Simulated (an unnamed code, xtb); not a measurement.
One start relaxed at several levels (xtb for GFN2-xTB, else the unnamed code in def2-TZVP; the unnamed code runs restricted): AlBCl4, start arrangement: two intended bridges, folded.

```xyz
6

Al    -0.0740    -1.0735    -0.7980
B      0.7530     0.6794     1.0471
Cl    -0.7631    -2.5343    -2.3356
Cl     1.3277     1.8978     2.3296
Cl     0.2338     1.2762    -1.2277
Cl    -1.4775    -0.2454     0.9848
```
Charge 0, spin multiplicity 1.

Bonds are judged by distance (1.2 times the sum of covalent radii, 1.32 for bridging hydrogen, 1.5 where pieces are held stiffly; atoms across a flat four-ring of two O, N, S or halogen bridges, and doubly bridged s-block atoms, are not joined).

```tsv
level	first stationary point	lowering from it (kcal/mol)	final structure	point group	Al–B bonds (Å)	Al–Cl bonds (Å)	B–Cl bonds (Å)	lowest mode (cm⁻¹)	rough cost (core-s, shared machine)
GFN2-xTB	not proven a minimum (small imaginary modes left: 12i cm⁻¹)	0.0	three-dimensional, 5 bonds (1 Al with 4 neighbours, 1 B with 2 neighbours, 4 Cl with 1 neighbour)	Cs	2.141	2.028 to 2.083	1.559	12i	-
PBE0-D3(BJ)	very flat minimum (lowest mode 8 cm⁻¹; its symmetry is not resolved)	0.0	three-dimensional, 5 bonds (1 Al with 3 neighbours, 1 B with 3 neighbours, 4 Cl with 1 neighbour) Cl[B](Cl)[Al]([Cl])[Cl]	C2v	2.112	2.087	1.745	8	800
```

GFN2-xTB: Another start of this set ends 6.23 kcal/mol lower at this level (three-dimensional, 6 bonds (1 Al with 4 neighbours, 1 B with 3 neighbours, 3 Cl with 1 neighbour, 1 Cl with 2 neighbours); Cs).
